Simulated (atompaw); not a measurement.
# PBE PAW (atompaw) dataset for iron, scalar-relativistic all-electron reference.

The input file (atompaw 4.2.0.5):

```
Fe 26
GGA-PBE scalarrelativistic loggrid 1500 logderivrange -9 5 351
4 4 3 0 0 0
4 1 0
3 2 6
0 0 0
c
c
v
v
c
v
v
v
2
1.35 1.10 0.95 1.30
n
n
y
1.75
n
custom polynom2 7 10 vanderbiltortho besselshape
3 0.5 vpsmatchnc
1.20
1.20
1.15
1.35
1.35
0.95
PWSCFOUT
UPFDX 0.0125d0 UPFXMIN -7.d0 UPFZMESH 26.d0
END
```

Command:

```bash
atompaw < Fe.input > Fe.log
```

Output (summary file):

```
Completed calculations for Fe (AE)

 Exchange-correlation type: GGA, Perdew-Burke-Ernzerhof

 Radial integration grid is logarithmic
 r0 =   3.1899155E-04 h =   8.2937802E-03   n =      1500 rmax =   8.0000000E+01

 Scalar relativistic calculation

 AEatom converged in  44 iterations
   nz     =  26.00
   delta  =       8.348719694092E-17

 All Electron Orbital energies:
  n  l      occupancy      energy
  1  0      2.0000000E+00 -5.1441148E+02
  2  0      2.0000000E+00 -6.0248777E+01
  3  0      2.0000000E+00 -6.9101824E+00
  4  0      2.0000000E+00 -3.8896491E-01
  2  1      6.0000000E+00 -5.1335400E+01
  3  1      6.0000000E+00 -4.4130689E+00
  4  1      0.0000000E+00 -9.7406448E-02
  3  2      6.0000000E+00 -5.5160240E-01

 Total energy
   Total                    :    -2544.89956651173588

 ---
 Completed calculations for Fe (SC)

 Exchange-correlation type: GGA, Perdew-Burke-Ernzerhof

 Radial integration grid is logarithmic
 r0 =   3.1899155E-04 h =   8.2937802E-03   n =      1500 rmax =   8.0000000E+01

 Scalar relativistic calculation

 SCatom converged in   2 iterations
   nz     =  26.00
   delta  =       1.089726789127E-17

 Valence Electron Orbital energies:
  n  l      occupancy      energy
   3  0      2.0000000E+00 -6.9101824E+00
   4  0      2.0000000E+00 -3.8896491E-01
   3  1      6.0000000E+00 -4.4130689E+00
   4  1      0.0000000E+00 -9.7406448E-02
   3  2      6.0000000E+00 -5.5160240E-01

 Total energy
   Total                    :    -2544.89956651219063
   Valence                  :     -328.60271699223858

 PAW parameters:
       lmax =            2
         rc =    1.3515536129990056
        irc =         1008
   rc_shape =    1.1075518583890613
    rc_vloc =   0.95391341530269469
    rc_core =    1.3074408448104506
   Vloc: VPS match (norm-conservation) with l= 3;e=   5.0000E-01
   Projector type: improved polynomial pseudization + Vanderbilt ortho.
   Bessel compensation charge shape zeroed at   1.1076E+00

 Number of basis functions     6
 No.   n  nodes  l      Energy         Cp coeff         Occ
  1    3    2    0   -0.6910182E+01  0.1840733E+01  0.2000000E+01
  2    4    3    0   -0.3889649E+00  0.2876390E+02  0.2000000E+01
  3    3    1    1   -0.4413069E+01  0.4196321E+00  0.6000000E+01
  4    4    2    1   -0.9740645E-01  0.1841685E+02  0.0000000E+00
  5    3    0    2   -0.5516024E+00 -0.1462580E+01  0.6000000E+01
  6  999    1    2    0.1750000E+01 -0.2508931E-02  0.0000000E+00

 Eigenvalues of overlap operator (in the basis of projectors):
    1        1.10945095E+00
    2        2.15878142E+00
    3        2.75177159E+00
    4        1.61101447E+02
    5        2.39995729E+02
    6        4.81651214E+04

 Orbital leakage outside PAW augmentation regions
   orb  is_core?  %out_of_sphere
   1 0    T          -0.00
   2 0    T           0.00
   3 0    F           5.52
   4 0    F          95.97
   2 1    T           0.00
   3 1    F           9.04
   4 1    F          98.54
   3 2    F          28.34

 Summary of PAW energies
   Total valence energy     :   -328.61183306036696
   Smooth energy            :     79.18857957454888
   One center               :   -407.80041263491586
   Smooth kinetic           :     46.89974827837225
   Vloc energy              :    -24.59155328935324
   Smooth exch-corr         :    -12.88094392915462
   One-center xc            :    -98.20579247791538
```

The run took about 16 s on one core of a shared server CPU.
